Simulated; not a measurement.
A made-up structure of CH5BOSi, closed shell:

C1  (-0.448, 1.845, -0.930)
Si2  (0.323, 0.091, -1.015)
B3  (0.310, -1.340, 0.720)
O4  (-0.340, -0.884, 2.007)
H5  (-0.448, 2.627, -1.860)
H6  (-0.980, 2.249, 0.085)
H7  (1.034, -0.397, -2.437)
H8  (0.858, -2.569, 0.638)
H9  (-0.308, -1.621, 2.792)
(Å)

It is relaxed with PBE-D4/def2-SVP and then PBE0-D4/def2-TZVP. Atoms count as bonded within 1.22 times the sum of their covalent radii (H–H: 0.88 Å). The end point is not checked to be a true minimum.

(1) Does its bonding change? (Judge from chemistry; the calculation decides.)

Answers

(1) By the calculation: No: no bond forms or breaks.

Where it ends: The first stage lowers the energy by 1.97 eV in 5 steps. It ends as CH₅BOSi ([CH2][SiH][BH][OH]):
```xyz
9
angstrom
C -0.4003 1.6474 -0.8305
Si 0.2884 0.0809 -0.9065
B 0.2764 -1.1966 0.6428
O -0.3032 -0.7891 1.7921
H -0.3998 2.3454 -1.6604
H -0.8750 2.0074 0.0762
H 0.9240 -0.3545 -2.1761
H 0.7648 -2.2945 0.5694
H -0.2753 -1.4465 2.4931
```

Labels in which every atom is bracketed show which atoms are joined, not bond orders.

For scale, one of the runs: PBE0-D4/def2-TZVP relaxation, 160 basis functions, launched by `dft run in.yaml --threads 2 --pin off --events-out ev --progress --plain --max-ram 4352MiB`. The run took about 29 s on 2 CPU threads of an Arm Neoverse V1 (shared host).
